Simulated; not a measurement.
Ionisation ladder of polonium, from Po XLV to Po LXVI. Each ion is in the ground configuration listed by NIST, and IE = E(next ion) - E(this ion). All-electron calculation, scalar-relativistic Kohn-Sham, PBEsol, spin-polarised, spherical densities, finite nucleus; open shells are filled with parallel spins first (spin-orbit coupling, left out, can overturn this in heavy ions); Fermi nuclear charge, rms radius 5.5628 fm. Program: a radial shooting solver on a logarithmic mesh with Libxc functionals.

species        configuration  E (hartree)  IE, Delta-SCF (eV)  -e(HOMO) (eV)     HOMO  IE, NIST (eV)       kind  error (eV)
Po XLV              [Kr] 4d4  -20898.7347              2268.0         2237.1    4d up           2281     theory       -13.0
Po XLVI             [Kr] 4d3  -20815.3890              2332.5         2301.5    4d up           2345     theory       -12.5
Po XLVII            [Kr] 4d2  -20729.6707              2397.4         2366.3    4d up           2414     theory       -16.6
Po XLVIII           [Kr] 4d1  -20641.5676              2462.5         2431.3    4d up           2480     theory       -17.5
Po XLIX                 [Kr]  -20551.0708              2794.5         2764.3       4p           2740     theory       +54.5
Po L       [Ar] 3d10 4s2 4p5  -20448.3740              2858.5         2828.5  4p down           2803     theory       +55.5
Po LI      [Ar] 3d10 4s2 4p4  -20343.3262              2921.5         2892.1  4p down           2873     theory       +48.5
Po LII     [Ar] 3d10 4s2 4p3  -20235.9618              3003.4         2972.4    4p up           2938     theory       +65.4
Po LIII    [Ar] 3d10 4s2 4p2  -20125.5889              3068.7         3038.0    4p up           3194     theory      -125.3
Po LIV     [Ar] 3d10 4s2 4p1  -20012.8146              3133.1         3103.0    4p up           3268     theory      -134.9
Po LV          [Ar] 3d10 4s2  -19897.6759              3465.8         3435.3       4s           3450     theory       +15.8
Po LVI         [Ar] 3d10 4s1  -19770.3114              3539.7         3509.0    4s up           3524  semi-emp.       +15.5
Po LVII            [Ar] 3d10  -19640.2310              5837.3         5766.1       3d           5785     theory       +52.3
Po LVIII            [Ar] 3d9  -19425.7128              5987.4         5915.7  3d down           5930     theory       +57.4
Po LIX              [Ar] 3d8  -19205.6791              6138.4         6066.2  3d down           6084     theory       +54.4
Po LX               [Ar] 3d7  -18980.0959              6290.2         6217.7  3d down           6248     theory       +42.2
Po LXI              [Ar] 3d6  -18748.9356              6442.4         6369.8  3d down           6405     theory       +37.4
Po LXII             [Ar] 3d5  -18512.1801              6639.1         6563.8    3d up           6557     theory       +82.1
Po LXIII            [Ar] 3d4  -18268.1974              6797.3         6721.5    3d up           6856     theory       -58.7
Po LXIV             [Ar] 3d3  -18018.4021              6956.3         6880.1    3d up           7015     theory       -58.7
Po LXV              [Ar] 3d2  -17762.7618              7116.1         7039.6    3d up           7191     theory       -74.9
Po LXVI             [Ar] 3d1  -17501.2506              7276.3         7199.6    3d up           7350     theory       -73.7

Reference values: NIST Atomic Spectra Database (exp. = measured, semi-emp. = semi-empirical, theory = theoretical value adopted there). Errors are taken from the NIST values before rounding. The ionisation energy per charge of the ion left behind rises most, in proportion, at Po LVII ([Ar] 3d10), from 63.208 to 102.41 eV. Open shells are spherical and high-spin; term and fine-structure splittings are not resolved. Spin-orbit splitting is averaged out at the scalar-relativistic level.

Run times: 23 timed runs behind this took 0.11 to 0.19 s of wall time each (median 0.16 s), on one thread (processor not recorded).
